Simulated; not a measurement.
A set of 12 reactions (substitution), with CCSD(T)/CBS values in kJ/mol:

| reaction | ΔE |
| --- | --- |
| `C[SiH](S)O[SiH3]` + `BN[SiH2]F` → `BN(C)[SiH2]F` + `[SiH3]O[SiH2]S` | 87.0 |
| `BN([SiH3])CC` + `SBCl` → `CSBCl` + `BN(C)[SiH3]` | 13.6 |
| `CB(C)C=S` + `C[SiH](O)Cl` → `C[SiH](Cl)OC=S` + `CBC` | 57.8 |
| `N[CH2][GeH]([F])[SH]` + `[SiH3]S` → `NCS[SiH3]` + `[F][GeH2][SH]` | 40.5 |
| `N#Cc1cccs1` + CH₃SH → `CSC#N` + `c1ccsc1` | 17.0 |
| `C[SiH2]C(O)(F)F` + `CCCC(=O)O` → `CCCC(=O)OC` + `OC(F)(F)[SiH3]` | 89.1 |
| `CC(Cl)Cl` + `OB(O)F` → `COB(O)F` + `ClCCl` | 74.3 |
| `CNC(=N)O` + `[CH3][Al]([OH])[OH]` → `C[O][Al]([CH3])[OH]` + `N=C(N)O` | 37.8 |
| `FC(F)O[SiH3]` + `CCO` → `CCOC(F)F` + `O[SiH3]` | -10.9 |
| `C[CH2][Sn][Br]` + `OC1NCS1` → `CN1CSC1O` + `[CH3][Sn][Br]` | -18.9 |
| `N#Cc1ccc[nH]1` + `OCO` → `N#COCO` + `c1cc[nH]c1` | 93.6 |
| `CO[CH2][AlH][CH3]` + `CC(=N)[SiH3]` → `C/N=C(\C)[SiH3]` + `CO[CH2][AlH2]` | 68.1 |

Computed with an electronic-structure code on PBE0-D4/def2-TZVP structures; ΔE is electronic, products minus reactants. CCSD(T)/CBS is the MP2 limit (def2-TZVPP, def2-QZVPP) plus CCSD(T) − MP2 in def2-TZVPP, frozen cores. This one scheme is used for every species. Functionals use def2-TZVPP. B3LYP here is the variant with VWN-RPA as its local correlation; programs differ in this. Elements past krypton have def2 core potentials. For Br, Ge, Sn outer-core shells are correlated without core-valence functions, which leaves a few kJ/mol of doubt a bond. Scalar relativity is left out up to krypton. Each species was taken in one conformer, which may not be the lowest.

Give the mean, mean absolute and largest difference (level minus CCSD(T)/CBS, kJ/mol) for: PBE-D4, r2SCAN-D4, PBE0-D4, ωB97M-V, B2PLYP, r2SCAN, PBE0, B3LYP, MP2/def2-TZVPP, SCS-MP2/def2-TZVPP, SCS-MP2/def2-QZVPP, HF/CBS(def2), MP2/CBS(def2), CCSD/CBS(def2). (An estimate is asked.)

Computed: 
```tsv
level	mean	mean absolute	largest
PBE-D4	-3.2	4.0	-12.0
r2SCAN-D4	-2.2	3.8	-11.1
PBE0-D4	-2.0	3.1	-9.6
ωB97M-V	-1.9	2.9	-8.5
B2PLYP	-3.3	3.8	-10.5
r2SCAN	-2.5	3.9	-11.3
PBE0	-3.0	3.5	-10.6
B3LYP	-5.4	6.1	-14.7
MP2/def2-TZVPP	1.5	2.7	6.0
SCS-MP2/def2-TZVPP	-1.6	2.6	-5.3
SCS-MP2/def2-QZVPP	-1.0	1.8	-4.1
HF/CBS(def2)	-7.8	8.8	-16.6
MP2/CBS(def2)	2.6	3.1	8.1
CCSD/CBS(def2)	-0.1	0.8	-2.0
```

The largest T1 diagnostic in the set is 0.016, for `CB(C)C=S` (customary mark 0.02).

CCSD(T)/CBS is a level of theory with its own doubt, and the functionals carry their triple-zeta basis error, so these figures describe this set and don't rank the functionals.

Wall-clock times of runs on species here (5 to 17 atoms): PBE-D4/def2-TZVPP single point (48 runs), 0.4 to 6 s each on 2 to 4 threads, plus one NVIDIA H100 GPU for 3 of the runs; B97M-V/def2-TZVPP single point (35 runs), 0.9 to 22 s each on 2 to 4 threads; MP2/def2-QZVPP single point (44 runs), 3.8 to 62 s each on 2 to 4 threads, plus one NVIDIA H100 GPU for 4 of the runs; PBE0-D4/def2-TZVP vibrational analysis (35 runs), 7.5 s to 7.2 min each on 2 to 4 threads. They ran on various AMD EPYC, Arm Neoverse and Intel Xeon processors (where recorded). Some hosts and some GPUs were shared, and the program was a development build.
